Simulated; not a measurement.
The numbers below are computed, except where a source is named.
Species: Cu. Configuration: [Ar] 3d9 4s1 5s1 (not the ground configuration). Level of theory: non-relativistic Kohn-Sham, Tao-Mo meta-GGA, spin-unpolarised, spherical densities, point nucleus; meta-GGA in the generalised Kohn-Sham scheme (a radial shooting solver on a logarithmic mesh with Libxc functionals).

Normalised radial functions P(r) = r R(r), r in bohr:

| r | 2p | 5s |
|---|---|---|
| 0.001736 | 0.0021 | 0.0046 |
| 0.002738 | 0.0051 | 0.0071 |
| 0.00432 | 0.0124 | 0.0107 |
| 0.006817 | 0.0299 | 0.0156 |
| 0.01076 | 0.0703 | 0.0218 |
| 0.01697 | 0.1601 | 0.0281 |
| 0.02656 | 0.3424 | 0.0312 |
| 0.0419 | 0.6880 | 0.0252 |
| 0.06611 | 1.2312 | 0.0029 |
| 0.1043 | 1.8508 | -0.0331 |
| 0.1646 | 2.1393 | -0.0541 |
| 0.2597 | 1.6716 | -0.0155 |
| 0.4097 | 0.7339 | 0.0676 |
| 0.6464 | 0.1389 | 0.0751 |
| 1.02 | 0.0077 | -0.0501 |
| 1.609 | 0.0001 | -0.1735 |
| 2.518 | 0.0000 | -0.1170 |
| 3.973 | 0.0000 | 0.1450 |
| 6.269 | 0.0000 | 0.4027 |
| 9.891 | 0.0000 | 0.3054 |
| 15.61 | 0.0000 | 0.0673 |
| 24.62 | 0.0000 | 0.0038 |

2p: eigenvalue -923.26 eV, 0 radial nodes, <r> = 0.208 bohr, 90 % of the charge inside 0.339 bohr. 5s: eigenvalue -1.559 eV, 4 radial nodes at r = 0.0689, 0.284, 0.879, 3.18 bohr, <r> = 7.81 bohr, 90 % of the charge inside 11.1 bohr.

The calculation behind this took 0.06 s of wall time on one thread (processor not recorded).
